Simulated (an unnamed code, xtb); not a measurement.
## Ranking isomers of C4H6BClO

3 gas-phase structures of C4H6BClO, from a drawn sample of its isomers (lower ones may exist). Each was relaxed with GFN2-xTB; where two conformers were screened, the lower at r2SCAN-D4/def2-SVP is listed:

A. `ClC1=CCBOC1`, a singlet
B. `C#CCCOBCl`, a singlet
C. `CC1=CCOB1Cl`, a singlet

**Question.** Which do you expect lowest at r2SCAN-D4/def2-SVP, and how would the others follow?

**Answer.** Calculated order at r2SCAN-D4/def2-SVP: C (0.0), A (40.4), B (52.5) kcal/mol.

Energies above the lowest of each column, in kcal/mol; the last columns are at PBE0-D3(BJ)/def2-SVP geometries:

```
structure  GFN2-xTB  HF/STO-3G  r2SCAN-D4/def2-SVP  PBE0-D3(BJ)/def2-SVP  CCSD(T)/def2-SVP + ΔMP2/def2-TZVPP
        C       0.0        0.0                 0.0                   0.0                                 0.0
        A      17.1       36.9                40.4                  39.7                                37.6
        B      29.2       57.6                52.5                  54.0                                44.7
```

Every level run on C puts it lowest or level with the lowest. Flexible structures stand in one conformer each, not always the lowest. ΔMP2 is the change of the MP2 energy from the smaller to the larger basis.

Programs: unnamed code, xtb 6.7.1.

Wall times with 13 atoms in the input: unnamed code (15 runs), 0.16 to 23 s each. They ran on 4 threads of Arm Neoverse V2. The hosts were shared with other jobs. The unnamed code was a development build.
